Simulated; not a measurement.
`[NH2][Y]([Cl])[Cl]` + H–F → `[NH2][Y]([F])[Cl]` + HCl at 700 K and 1 bar (ligand exchange at a Y–Cl bond).

Gas-phase electronic energies from the program, PBE0-D4/def2-TZVP geometries. CCSD(T)/CBS is the MP2 limit (def2-TZVPP, def2-QZVPP) plus CCSD(T) − MP2 in def2-TZVPP, frozen cores. This one scheme is used for every species. def2 core potentials past Kr. For Y outer-core shells are correlated without core-valence functions, which leaves a few kJ/mol of doubt a bond. One conformer a species, not always the lowest.

```json
{"species": "`[NH2][Y]([Cl])[Cl]`", "CCSD(T)/CBS energy (Eh)": "-1013.93151", "H − E (kJ/mol)": "131.0", "S (J/(mol·K))": "448.3"}
{"species": "H–F", "CCSD(T)/CBS energy (Eh)": "-100.39570", "H − E (kJ/mol)": "45.2", "S (J/(mol·K))": "198.5"}
{"species": "`[NH2][Y]([F])[Cl]`", "CCSD(T)/CBS energy (Eh)": "-653.94368", "H − E (kJ/mol)": "131.5", "S (J/(mol·K))": "440.1"}
{"species": "HCl", "CCSD(T)/CBS energy (Eh)": "-460.38127", "H − E (kJ/mol)": "38.4", "S (J/(mol·K))": "211.8"}
```

H − E and S are ideal-gas, rigid-rotor, harmonic terms from PBE0-D4/def2-TZVP, for one conformer and one mirror image of each species. 1 Eh = 2625.50 kJ/mol, R = 8.31446 J/(mol·K).

Q: By hand: ΔE, ΔH, ΔS and ΔG.

A: ΔE = (-653.94368) + (-460.38127) − (-1013.93151) − (-100.39570) = 0.00226 Eh = 5.9 kJ/mol. Δ(H − E) = 131.5 + 38.4 − 131.0 − 45.2 = -6.3, so ΔH = -0.4 kJ/mol. ΔS = 440.1 + 211.8 − 448.3 − 198.5 = 5.1 J/(mol·K). ΔG = -0.4 − 700 × (5.1)/1000 = -4.0 kJ/mol.

Q: By hand: the equilibrium constant, and the temperature at which ΔG would vanish if ΔH and ΔS stayed fixed.

A: log₁₀ K = −ΔG/(RT ln 10) = 0.3. ΔH and −TΔS have one sign here, so there is no such temperature.

TΔS isn't small against ΔH here. The sign of ΔG lies within the doubt. A doubt of 5 kJ/mol in ΔE shifts log₁₀ K by 0.4 here. Other conformers and mirror images would add mixing entropy, several J/(mol·K) or more a flexible species. Modes under 60 cm⁻¹, often nearly free rotors, make the harmonic entropy too high. These are equilibria of isolated gas molecules and say nothing of rates. Largest T1 diagnostic: 0.013 (customary marks: 0.02 for closed shells, 0.045 for open ones).

ΔS is within the doubt of such terms, so its sign, and with it that verdict, could turn.

Wall times of runs on species here (2 to 6 atoms): CCSD(T)/def2-QZVPP single point (2 runs), 0.75 to 0.95 s each on 2 threads; PBE0-D4/def2-TZVPP single point (4 runs), 0.15 to 3.6 s each on 2 to 4 threads; MP2/def2-QZVPP single point (2 runs), 8 to 12 s each on 2 to 4 threads; PBE0-D4/def2-TZVP relaxation (4 runs), 0.65 to 27 s each on 2 to 4 threads; PBE0-D4/def2-TZVP vibrational analysis (4 runs), 1.2 to 70 s each on 2 to 4 threads; CCSD(T)/def2-TZVPP single point (4 runs), 0.25 s to 1.9 min each on 2 to 4 threads. The processor wasn't recorded. The program was a development build.
